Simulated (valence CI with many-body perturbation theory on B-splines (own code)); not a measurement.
# Ac83+: calculated level list

Calculated by configuration interaction combined with many-body perturbation theory (CI+MBPT): four valence electrons over a frozen Dirac-Fock core [He], radial functions for each j: 11 s, 11 p, 9 d, 7 f, 5 g, 2 h, 1 i, with the one-electron correlation potential Σ1, the two-electron term Σ2, the three-electron term Σ3, Breit, model QED; selected CI, second order for the rest (own B-spline code, finite nucleus).

No measured spectrum was set against this ion. As an estimate, large intervals hold to a few tenths of a per cent, small ones and those within an open d or f shell to about a per cent. Among the levels kept, up to 290 cm⁻¹ of a level comes from second order outside the variational space, and about a tenth of that is noise between levels of different J, which matters for small intervals.

Levels 91 to 100 of 100, with energies above the lowest level, (2s^2 2p1/2^2) J=0. "Leading %" is the weight of the configuration and term that name the level; weights of strongly mixed levels are sums over their largest components and can fall short. In the jj column 3d3/2^4 stands for four electrons in 3d with j = 3/2.

| No. | Configuration | Term | J | E (× 10³ cm⁻¹) | Leading % | Leading jj | Second component |
| --- | --- | --- | --- | --- | --- | --- | --- |
| 91 | 2s 2p2 3p | 3D° | 3 | 172000 | 47 | 2s 2p1/2 2p3/2 3p3/2 (97 %) | 32 % 2s 2p2 3p 3F° |
| 92 | 2s 2p2 3d | 3D | 3 | 172050 | 34 | 2s 2p1/2 2p3/2 3d3/2 (99 %) | 28 % 2s 2p2 3d 3F |
| 93 | 2s 2p2 3d | 3D | 2 | 172120 | 35 | 2s 2p1/2 2p3/2 3d3/2 (100 %) | 17 % 2s 2p2 3d 5P |
| 94 | 2s 2p2 3p | 3P° | 0 | 172140 | 79 | 2s 2p1/2 2p3/2 3p3/2 (100 %) | 20 % 2s 2p2 3p 1S° |
| 95 | 2s 2p2 3p | 1D° | 2 | 172180 | 43 | 2s 2p1/2 2p3/2 3p3/2 (99 %) | 20 % 2s 2p2 3p 3D° |
| 96 | 2s 2p2 3p | 3S° | 1 | 172200 | 34 | 2s 2p1/2 2p3/2 3p3/2 (99 %) | 26 % 2s 2p2 3p 3D° |
| 97 | 2s 2p2 3d | 3P | 1 | 172220 | 34 | 2s 2p1/2 2p3/2 3d3/2 (100 %) | 29 % 2s 2p2 3d 5P |
| 98 | 2s 2p2 3p | 3P° | 1 | 172260 | 49 | 2s 2p1/2 2p3/2 3p3/2 (98 %) | 27 % 2s 2p2 3p 1P° |
| 99 | 2s 2p2 3d | 3F | 2 | 172720 | 68 | 2s 2p1/2 2p3/2 3d3/2 (99 %) | 9 % 2s 2p2 3d 3P |
| 100 | 2s 2p2 3d | 3G | 3 | 172740 | 48 | 2s 2p1/2 2p3/2 3d3/2 (100 %) | 25 % 2s 2p2 3d 1F |

Timing: the calculation behind this took 3.2 min of wall time on one thread of Arm Neoverse V2. The host was shared with other jobs, which can slow a run.
